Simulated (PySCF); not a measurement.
C5H11O2PS.
Bonds: O1–P2 (double), P2–C3, C3–O4, P2–C5, C5–C6, C6–S7, S7–C8, C8–C9, P2–C9. Hydrogens: H10, H11 on C3; H12 on O4; H13, H14 on C5; H15, H16 on C6; H17, H18 on C8; H19, H20 on C9.

NICS is the negative of the GIAO shielding at a point without a nucleus: at the ring centre (0) and 1 Å above and below it (1); zz is the component along the ring normal. Level: GIAO B97-2/pcSseg-1 (PySCF, non-relativistic, gas phase) on the PBE0-D3(BJ)/def2-SVP geometry, one conformer.

Ring bond lengths (Å): P2–C5 1.818, C5–C6 1.528, C6–S7 1.817, S7–C8 1.818, C8–C9 1.525, C9–P2 1.821.

What do the NICS probes read (ppm)?

| ring | type | NICS(0) | NICS(1), two faces | NICS(1)zz, two faces | rms pucker (Å) | centre to ring atoms, mean (Å) |
| --- | --- | --- | --- | --- | --- | --- |
| P2–C5–C6–S7–C8–C9 | 6-membered ring with P and S; formal bonds all single | -2.1 | -2.1 / -1.4 | 4.8 / 5.3 | 0.30 | 1.64 |

What do they say, and how far can they be read as aromaticity?

- P2–C5–C6–S7–C8–C9: mean NICS(1)zz 5.0 ppm, deshielded. P2, C5, C6, C8, C9 have four or more neighbours, so the value isn't read as a sign of a π ring current.

At the first NICS(1) probe listed for ring P2–C5–C6–S7–C8–C9, 1 Å off the ring, how large is the induced field along the normal in 9.4 T applied along it?

NICSzz × B0 = 4.8 ppm × 9.4 T = 45 μT, along the applied field.

List the ring angles.

- P2–C5–C6–S7–C8–C9: P2 104.0°, C5 109.4°, C6 113.8°, S7 99.9°, C8 113.2°, C9 109.5°; sum 649.9° against 720° for a flat convex ring.

How do the values depend on the level or the medium?

| level | NICS(0), P2–C5–C6–S7–C8–C9 | mean NICS(1)zz, P2–C5–C6–S7–C8–C9 |
| --- | --- | --- |
| B97-2/pcSseg-1, gas | -2.1 | 5.0 |
| PBE0/pcSseg-1, gas | -2.2 | 5.1 |
| PBE0/pcSseg-1, IEF-PCM acetone | -2.0 | 5.1 |
| PBE0/pcSseg-1, IEF-PCM chloroform | -2.1 | 5.1 |

The geometry is the same throughout; the continuum's cavity takes Bondi-type radii × 1.2.

Wall-clock times with 20 atoms in the input: B97-2/pcSseg-1 NMR shielding, 76 s; PBE0/pcSseg-1 NMR shielding (3 runs), 76 to 95 s each. They ran on one thread (processor not recorded). The times give a sense of scale, and aren't a controlled comparison.
